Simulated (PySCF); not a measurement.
**Radial density of Ds⁷²⁺ (darmstadtium, charge +72)**

UHF, [Kr] 4d2, high-spin 3F determinant. All numbers are calculated (PySCF 2.14, scalar relativity by spin-free X2C-1e, in an uncontracted even-tempered set (17 s from 14 bohr⁻², ratio 2.5; 14 p from 18 bohr⁻², ratio 2.5; 8 d from 18 bohr⁻², ratio 2.5; 4 f from 71 bohr⁻², ratio 2.7; 3 g from 110 bohr⁻², ratio 2.7)).

```csv
r (bohr),4πr²ρ (e/bohr),4πr²(ρα − ρβ)
0.0144,148.8,0.0466
0.0242,211.9,0.4156
0.0407,202.8,2.3025
0.0684,175.7,4.9330
0.115,173.7,0.3116
0.194,72.13,8.6659
0.326,24.96,4.9928
0.548,0.2019,0.0645
```

Densities and radii are taken from the X2C orbitals without a picture-change correction, which distorts them close to the nucleus.

Spin-orbit coupling is strong in this species (close to jj coupling), so the high-spin LS determinant is a model state, not a physical level.

Cost: the PySCF run behind this took 30 s of wall time on one thread of Arm Neoverse N1. The host was shared with other jobs, which can slow a run. Work shared with other runs, such as the integrals, isn't counted.
